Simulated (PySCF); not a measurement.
trans-1,3-butadiene (C4H6), singlet, geometry from GFN2-xTB, with bond 10-4 at 1.4 times its length.

Input for PySCF:
```python
from pyscf import gto, scf, mcscf
import numpy

mol = gto.Mole()
mol.atom = '''
    C     0.60098404    1.72988493    0.00660394
    C     0.60182532    0.40139553    0.00497869
    C    -0.60182532   -0.40139553   -0.00497869
    C    -0.60098404   -1.72988493   -0.00660394
    H     1.51231978    2.30275383    0.01410017
    H    -0.31829171    2.29293121    0.00044354
    H     1.53714210   -0.14365640    0.01128075
    H    -1.53714210    0.14365640   -0.01128075
    H     0.31829171   -2.29293121   -0.00044354
    H    -1.87685408   -2.53190139   -0.01709866
'''
mol.basis = 'sto-3g'
mol.verbose = 4
mol.build()

mf = scf.RHF(mol)
mf.kernel()
mc = mcscf.CASSCF(mf, 7, 6)
mc.fix_spin_(ss=0.0)
mc.kernel()
occ = numpy.linalg.eigvalsh(mc.fcisolver.make_rdm1(mc.ci, mc.ncas, mc.nelecas))[::-1]
ss = mc.fcisolver.spin_square(mc.ci, mc.ncas, mc.nelecas)[0]
print('natural occupations', occ.round(4), ' <S^2>', round(ss, 4))
```

Task: Predict the SCF-reference dipole moment from PySCF with CASSCF(6,7)/STO-3G.

Result: 0.09 D

Task: Estimate the SCF-reference Mulliken (on the basis functions themselves) charges in atom order that CASSCF(6,7)/STO-3G returns for this input.

Result: C1 -0.13, C2 -0.06, C3 -0.08, C4 -0.07, H5 0.06, H6 0.06, H7 0.06, H8 0.06, H9 0.06, H10 0.02

Task: Estimate the total energy that CASSCF(6,7)/STO-3G returns for this input.

Result: -153.057383 Ha

Task: What SCF-reference HOMO-LUMO gap does CASSCF(6,7)/STO-3G give?

Result: 13.94 eV

Task: Give the number of basis functions at the level CASSCF(6,7)/STO-3G.

Result: 26

Task: Estimate the natural occupations of the active orbitals that CASSCF(6,7)/STO-3G returns for this input.

Result: 1.92, 1.91, 1.84, 0.16, 0.09, 0.08, 0.00
